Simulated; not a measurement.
CH6BIOSi can be A, `CB(O)[SiH2]I`, or B, `OB([SiH3])CI`.

Computed with an electronic-structure code on PBE0-D4/def2-TZVP structures; ΔE is electronic, products minus reactants. CCSD(T)/CBS is the MP2 limit (def2-TZVPP, def2-QZVPP) plus CCSD(T) − MP2 in def2-TZVPP, frozen cores. Functionals use def2-TZVPP. B3LYP here is the variant with VWN-RPA as its local correlation; programs differ in this. def2 core potentials past Kr. For I outer-core shells are correlated without core-valence functions, which leaves a few kJ/mol of doubt a bond. One conformer a species, not always the lowest.

A:

```xyz
11

C     1.0038    0.2328    1.2976
B    -0.0170    0.5756    0.1689
O    -0.2711    1.8787   -0.1063
Si   -0.9202   -0.8967   -0.9171
I     0.7775   -1.6713   -2.5227
H     1.4843    1.1207    1.7143
H     1.7771   -0.4497    0.9298
H     0.5004   -0.3041    2.1102
H    -0.9093    2.0264   -0.8089
H    -2.0782   -0.4252   -1.7291
H    -1.3472   -2.0871   -0.1368
```

B:

```xyz
11

O    -1.855    0.057   -0.338
B    -0.521    0.199   -0.123
Si    0.821   -1.276   -0.541
C    -0.068    1.574    0.477
I     0.171    0.955    2.530
H    -2.122   -0.814   -0.639
H     0.372   -2.588    0.007
H     0.926   -1.444   -2.021
H     2.180   -0.976   -0.017
H    -0.814    2.367    0.478
H     0.911    1.947    0.186
```

(1) Which isomer does CCSD(T)/CBS put lower? Give the gap. (Estimate.)

(2) Give E(B) − E(A) in kJ/mol with MP2/def2-TZVPP, B3LYP-D4, B2PLYP, PBE0-D4, r2SCAN-D4, HF/def2-TZVPP, PBE-D4. (Estimate.)

Largest T1 diagnostic: 0.012.

## Answers

(1) The program gave: A, by 124.5 kJ/mol.

(2) Computed: MP2/def2-TZVPP 125.0, B3LYP-D4 125.5, B2PLYP 127.4, PBE0-D4 131.5, r2SCAN-D4 131.1, HF/def2-TZVPP 139.3, PBE-D4 125.4. None reverses the order clearly.

From PBE to PBE0 (25 % exact exchange), in def2-TZVPP and without D4, E(B) − E(A) moves by +5.7 kJ/mol. The D4 term adds −3.6 kJ/mol with B3LYP and −1.6 kJ/mol with PBE0; it sums over pairs of atoms, weighted by their polarisabilities, and B3LYP, whose exchange is more repulsive, gets the larger term.

Wall-clock times of runs on species here (11 atoms): PBE-D4/def2-TZVPP single point (2 runs), 1.6 to 3.1 s each; PBE0-D4/def2-TZVPP single point (2 runs), 1.9 to 3.8 s each; r2SCAN-D4/def2-TZVPP single point (2 runs), 2.4 to 5.5 s each; MP2/def2-QZVPP single point (2 runs), 15 to 28 s each; PBE0-D4/def2-TZVP relaxation (2 runs), 38 to 43 s each; CCSD(T)/def2-TZVPP single point (2 runs), 2.2 to 5.7 min each. They ran on 4 threads of Arm Neoverse V1 or Intel Xeon Platinum 8559C. The hosts were shared, and the program was a development build.
